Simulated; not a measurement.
A nudged elastic band was laid between two geometries of Cl$_{2}$FHSi (5 atoms, charge 0, multiplicity 1).

All numbers below come from RKS PBE0-D4/cc-pVDZ.

```json
{
  "movable images": "7",
  "climbing image": "yes",
  "spring": "5.0 eV/Å²",
  "optimiser": "quadratic models (default)",
  "start path": "through a guess of the saddle point",
  "force threshold": "0.05 eV/Å",
  "iteration limit": "60",
  "end points": "relaxed"
}
```

First end point:

```xyz
5
Properties=species:S:1:pos:R:3
Si 0.187 0.033 0.261
H -0.081 -0.002 1.715
Cl 2.203 0.037 -0.107
Cl -0.688 1.672 -0.603
F -0.447 -1.300 -0.435
```

Last end point:

```xyz
5
Properties=species:S:1:pos:R:3
Si -1.074 0.205 0.073
H 1.768 -0.492 1.995
Cl 1.848 0.261 0.945
Cl -0.592 1.649 -1.402
F -0.774 -1.182 -0.778
```

Q: Which bonds break or form, and what moves?

A: Bonds broken: Si1–H2, Si1–Cl3. Bonds formed: H2–Cl3. Cl2FHSi becomes ClFSi + ClH.

Q: Give the energies along the band, and the barrier.

A: It converged. The highest image is number 3 of 0 to 8, 2.86 eV above the first end and 0.68 eV above the last; the last end lies 2.18 eV above the first. Neighbouring images differ by up to 1.4 eV, so the band resolves the path poorly. A vibrational analysis at the climbing image gives one clearly imaginary mode, 953i cm⁻¹: a first-order saddle point. The orbitals stay closed-shell, which can raise the energy where a bond breaks towards radicals; this wasn't checked here.

| image | path coordinate (Å) | energy (eV) | Si1–H2 (Å) | Si1–Cl3 (Å) | H2–Cl3 (Å) |
| --- | --- | --- | --- | --- | --- |
| 0 | 0.00 | 0.00 | 1.48 | 2.05 | 2.92 |
| 1 | 0.45 | 0.38 | 1.47 | 2.07 | 2.49 |
| 2 | 0.91 | 1.80 | 1.48 | 2.22 | 2.01 |
| 3 | 1.36 | 2.86 | 1.63 | 2.49 | 1.61 |
| 4 | 1.77 | 2.47 | 2.03 | 2.80 | 1.34 |
| 5 | 2.17 | 2.30 | 2.53 | 3.02 | 1.30 |
| 6 | 2.57 | 2.21 | 2.99 | 3.02 | 1.29 |
| 7 | 2.97 | 2.18 | 3.39 | 3.04 | 1.29 |
| 8 | 3.38 | 2.18 | 3.50 | 3.05 | 1.29 |

Q: What is the geometry of the highest image?

A: 
```xyz
5
Properties=species:S:1:pos:R:3:forces:R:3
Si -0.374 0.016 0.351 0.00 0.00 0.01
H 0.837 -0.038 1.445 -0.01 0.00 0.00
Cl 2.112 0.054 0.472 0.01 0.00 0.00
Cl -0.795 1.678 -0.799 0.00 0.00 0.00
F -0.605 -1.269 -0.638 0.00 0.00 0.00
```

The run took 4.1 min on 1 thread of Arm Neoverse V1 (shared host), peak memory 0.15 GiB.
